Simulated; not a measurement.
Born–Oppenheimer molecular dynamics of CH₁₀BNOSi₂ (16 atoms, charge 0, multiplicity 1). It goes on from the last frame of an earlier run, with new velocities.

All numbers below come from RKS PBE0-D4/STO-3G.

| Item | Value |
| --- | --- |
| ensemble | NVE (velocity Verlet) |
| time step | 1 fs |
| steps asked | 100 |
| starting velocities drawn for | 300 K |
| seed | 546712 |

First frame:

```xyz
16
Properties=species:S:1:pos:R:3
B -1.863 -1.013 -0.172
Si 0.076 -0.764 0.118
N 0.961 -1.965 -0.756
O 0.401 -0.873 1.795
C 0.673 0.868 -0.639
Si 0.068 2.444 0.143
H -2.513 -0.157 -0.641
H -2.435 -2.015 0.017
H 1.958 -1.728 -0.964
H 0.975 -2.936 -0.448
H -0.068 -1.736 2.049
H 1.751 0.885 -0.634
H 0.351 0.918 -1.698
H 1.050 2.881 1.114
H -1.210 2.232 0.828
H -0.242 3.465 -0.837
```

(1) How far do the bonds stretch over the last three quarters of this one trajectory? (Pairs bonded in most of those frames.)

## Answers

(1) 
| bond | mean (Å) | spread (Å) | shortest | longest |
| --- | --- | --- | --- | --- |
| B1–Si2 | 1.977 | 0.038 | 1.92 | 2.05 |
| B1–H7 | 1.174 | 0.020 | 1.14 | 1.21 |
| B1–H8 | 1.176 | 0.012 | 1.15 | 1.20 |
| Si2–N3 | 1.755 | 0.030 | 1.71 | 1.81 |
| Si2–O4 | 1.732 | 0.026 | 1.68 | 1.78 |
| Si2–C5 | 1.880 | 0.030 | 1.84 | 1.94 |
| N3–H9 | 1.040 | 0.012 | 1.01 | 1.06 |
| N3–H10 | 1.040 | 0.015 | 1.02 | 1.07 |
| O4–H11 | 1.018 | 0.016 | 0.99 | 1.04 |
| C5–Si6 | 1.884 | 0.038 | 1.82 | 1.93 |
| C5–H12 | 1.099 | 0.038 | 1.04 | 1.15 |
| C5–H13 | 1.095 | 0.015 | 1.07 | 1.12 |
| Si6–H14 | 1.445 | 0.017 | 1.42 | 1.47 |
| Si6–H15 | 1.449 | 0.033 | 1.40 | 1.50 |
| Si6–H16 | 1.446 | 0.027 | 1.40 | 1.49 |

Mean temperature of the second half: 215 K. The conserved energy stayed within 0.65 meV per atom of its start (net change 0.55 meV per atom), so the integration is sound. A run of 0.1 ps of so small a system gives no equilibrium averages. Limits of this set-up: minimal basis.

Time of the run: 4.6 min on 1 thread of Arm Neoverse V2, on a shared host, peak memory 0.23 GiB.
